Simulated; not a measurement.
Reactions of `C=[CH][Ga]([F])[F]`.

Gas-phase electronic energies from the program, PBE0-D4/def2-TZVP geometries. CCSD(T)/CBS adds triple-zeta CCSD(T) − MP2 to the extrapolated MP2 energy (def2 sets, frozen cores). This one scheme is used for every species. Functionals use def2-TZVPP. B3LYP here is the variant with VWN-RPA as its local correlation; programs differ in this. Elements past krypton have def2 core potentials. For Ga, I, Se outer-core shells are correlated without core-valence functions, which leaves a few kJ/mol of doubt a bond. Scalar relativity is left out up to krypton. One conformer a species, not always the lowest.

```
                                                                                                                                           reaction  B3LYP-D4 (eV)  ωB97X-V (eV)  HF/CBS(def2) (eV)  PBE0-D4 (eV)  CCSD(T)/CBS(def2) (eV)
                                                                                              `C=[CH][Ga]([F])[F]` + `BO` → `BOC=C` + `[F][GaH][F]`           0.60          0.60               0.56          0.61                    0.73
                                                                `C=[CH][Ga]([F])[F]` + `O[Si](O)(F)[SiH3]` → `C=C[SiH2][Si](O)(O)F` + `[F][GaH][F]`           0.02          0.03               0.09          0.02                    0.08
`C=[CH][Ga]([F])[F]` + `FC(F)(F)C1=CC(C(F)(F)F)=[O+][Al-]([F])([F])[O]1` → `FC(F)(F)C1=CC(C(F)(F)F)=[O+][Ga-]([F])([F])[O]1` + `C=[CH][Al]([F])[F]`           1.08          1.04               1.00          1.05                    1.05
                                                                       `C=[CH][Ga]([F])[F]` + `N[Si](O)(F)F` → `[F][Ga]([F])[F]` + `C=C[Si](N)(O)F`           1.03          0.99               1.06          1.00                    1.10
                                                                                            `C=[CH][Ga]([F])[F]` + H₂O → `[OH][Ga]([F])[F]` + `C=C`          -0.37         -0.41              -0.55         -0.33                   -0.34
                                                                                         `C=[CH][Ga]([F])[F]` + `C#C` → `C#[C][Ga]([F])[F]` + `C=C`          -0.22         -0.25              -0.36         -0.23                   -0.24
                                                                        `C=[CH][Ga]([F])[F]` + `[AlH2][SeH]` → `[F][Ga]([F])[SeH]` + `C=[CH][AlH2]`           0.27          0.29               0.25          0.30                    0.34
                                                                                            `C=[CH][Ga]([F])[F]` + HCl → `[F][Ga]([F])[Cl]` + `C=C`          -0.93         -0.96              -1.18         -0.94                   -0.90
                                                                                             `C=[CH][Ga]([F])[F]` + H–F → `[F][Ga]([F])[F]` + `C=C`          -0.54         -0.59              -0.83         -0.48                   -0.46
                                                                                              `C=[CH][Ga]([F])[F]` + HI → `[F][Ga]([F])[I]` + `C=C`          -1.13         -1.13              -1.31         -1.16                   -1.12
```

Largest T1 diagnostic: 0.015, for `FC(F)(F)C1=CC(C(F)(F)F)=[O+][Ga-]([F])([F])[O]1`.

Wall-clock times of runs on species here (2 to 17 atoms): PBE0-D4/def2-TZVPP single point (25 runs), 0.15 to 5.5 s each on 2 to 11 threads, plus one NVIDIA H100 GPU for 3 of the runs; B3LYP-D4/def2-TZVPP single point (25 runs), 0.25 to 6.5 s each on 2 to 11 threads, plus one NVIDIA H100 GPU for 3 of the runs; wB97X-V/def2-TZVPP single point (25 runs), 0.4 to 14 s each on 2 to 11 threads, plus one NVIDIA H100 GPU for 3 of the runs; PBE0-D4/def2-TZVP relaxation (25 runs), 0.65 s to 1.7 min each on 2 to 11 threads, plus one NVIDIA H100 GPU for 3 of the runs; CCSD(T)/def2-TZVPP single point (25 runs), 0.25 s to 6.5 min each on 2 to 11 threads, plus one NVIDIA H100 GPU for 5 of the runs; PBE0-D4/def2-TZVP vibrational analysis (22 runs), 0.8 s to 3.8 min each on 2 to 4 threads. They ran on various AMD EPYC, Arm Neoverse and Intel Xeon processors (where recorded). Some hosts and some GPUs were shared with other jobs. The program was a development build.
